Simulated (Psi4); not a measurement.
C3H7O (SMILES CC(C)=[OH+]), charge +1, singlet, at a GFN2-xTB geometry. Base run: CCSD/3-21G (Psi4 1.11).

Psi4 was given this input:
```
memory 2 GB

molecule {
1 1
  C     1.26954243   -0.51583496    0.42347639
  C     0.00914533    0.05602927   -0.04131588
  C    -1.26760724   -0.54379591    0.33688306
  O     0.08605670    1.08994692   -0.77297584
  H     1.18030343   -0.95387353    1.41596058
  H     1.54213088   -1.33867750   -0.24775418
  H     2.07947599    0.21060167    0.37675653
  H    -2.08929776   -0.25830725   -0.31950050
  H    -1.52117278   -0.20226655    1.34780334
  H    -1.19873495   -1.62886268    0.40901627
  H    -0.74764167    1.47342013   -1.11273667
}

set basis 3-21g

energy('ccsd')
print_variables()
```

The base run was repeated with changes; each row names its change, and settings that it needs were set with it.

```csv
change,ΔE vs base (mEh),MP2 correlation (Eh),basis functions
base,0.000,-0.38914,50
method = mp2,?,-0.38906,50
method = cepa(1),?,-0.38914,50
freeze_core = on,6.375,-0.38230,50
method = qcisd(t),-12.207,-0.38914,50
method = lccd,-0.211,-0.38914,50
method = cisd,48.889,-0.38914,50
method = ccsd(t),-11.642,-0.38914,50
method = fno-ccsd(t),-11.642,-0.38914,50
method = mp2.5,?,-0.38906,50
```

Problem. Complete the blanks.

Solution. 
- method = mp2, ΔE vs base (mEh): 35.970
- method = cepa(1), ΔE vs base (mEh): -1.998
- method = mp2.5, ΔE vs base (mEh): 26.171
